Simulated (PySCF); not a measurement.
**Rn (radon, neutral): UHF calculation**

Configuration: [Rn], closed-shell 1S. Calculation: PySCF 2.14, in aug-cc-pVQZ-PP with one added diffuse shell each of s, p, d, f, g type with ECP60MDF (8s8p6d4f3g, 117 functions); scalar relativity through the core potential.

```
Total energy             : -287.543498 hartree
One-electron energy      : -499.6301 hartree
Hartree (Coulomb) energy : 231.5945 hartree
Exchange energy          : -19.5079 hartree
⟨S²⟩                     : 0.0000
⟨L²⟩                     : 0.000
Sum of ⟨r⟩               : 36.49 bohr
Sum of ⟨r²⟩              : 69.96 bohr²
```

| shell | electrons | mean orbital energy (hartree) | rms radius, mean of both spins (bohr) |
| --- | --- | --- | --- |
| 5s | 2 | -8.32623 | 0.829 |
| 5p | 6 | -5.53725 | 0.933 |
| 5d | 10 | -2.08748 | 1.15 |
| 6s | 2 | -1.07070 | 2.04 |
| 6p | 6 | -0.42744 | 2.64 |

Energies and moments cover only the electrons outside the core potential. Spin-orbit coupling, which splits the p, d and f shells strongly at this Z, is absent.
